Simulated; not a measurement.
Reactions of CH$_{5}$FSeSi (`C[SiH](F)[SeH]`).

Program: an electronic-structure code. Geometries: PBE0-D4/def2-TZVP. ΔE: electronic, gas phase. CCSD(T)/CBS adds triple-zeta CCSD(T) − MP2 to the extrapolated MP2 energy (def2 sets, frozen cores). This one scheme is used for every species. Functionals use def2-TZVPP. No spin–orbit coupling; open shells (•) take unrestricted orbitals. For Se outer-core shells are correlated without core-valence functions, which leaves a few kJ/mol of doubt a bond. Scalar relativity is left out up to krypton. One conformer a species, not always the lowest.

```csv
reaction,CCSD(T)/CBS(def2) (kJ/mol)
`C[SiH](F)[SeH]` + CH₃NH₂ → `CN[SiH](C)F` + H₂Se,?
`C[SiH](F)[SeH]` + `[SiH3]`• → `C[Si](F)[SeH]`• + SiH₄,5
`C[SiH](F)[SeH]` + `CCC(C)S` → `CCC(C)(C)S` + `F[SiH2][SeH]`,45
`C[SiH](F)[SeH]` + `O[SiH2]O` → `C[SiH](F)O[SiH2]O` + H₂Se,-65
`C[SiH](F)[SeH]` + `[OH][AlH2]` → `C[SiH](F)[O][AlH2]` + H₂Se,?
`C[SiH](F)[SeH]` + `[NH]1[AlH][SiH2]1` → `[SeH][SiH]1[NH][AlH]1` + `C[SiH2]F`,-8
`C[SiH](F)[SeH]` + `NBCF` → `N[SiH](F)[SeH]` + `CBCF`,?
`C[SiH](F)[SeH]` → `[SeH]`• + `C[SiH]F`•,377
`C[SiH](F)[SeH]` → `C[Si]F` + H₂Se,267
`C[SiH](F)[SeH]` + H₂O → `O[SiH](F)[SeH]` + CH₄,-107
```

Problem. Fill in the missing values. (Estimate.)

Solution. The calculation gave: `C[SiH](F)[SeH]` + CH₃NH₂ → `CN[SiH](C)F` + H₂Se: -3.2 kJ/mol; `C[SiH](F)[SeH]` + `[OH][AlH2]` → `C[SiH](F)[O][AlH2]` + H₂Se: -69.5 kJ/mol; `C[SiH](F)[SeH]` + `NBCF` → `N[SiH](F)[SeH]` + `CBCF`: +84.8 kJ/mol.

Largest T1 diagnostic: 0.015, for `[SiH3]`•.

Wall times of runs on species here (2 to 18 atoms): PBE0-D4/def2-TZVPP single point (26 runs), 0.2 to 6.5 s each on 2 to 4 threads, plus one NVIDIA H100 GPU for 2 of the runs; PBE0-D4/def2-TZVP vibrational analysis (23 runs), 0.8 s to 4.3 min each on 2 to 4 threads, plus one NVIDIA H100 GPU for one of the runs. They ran on various AMD EPYC, Arm Neoverse and Intel Xeon processors (where recorded). Some hosts and some GPUs were shared, so the times are rough. The program was a development build.
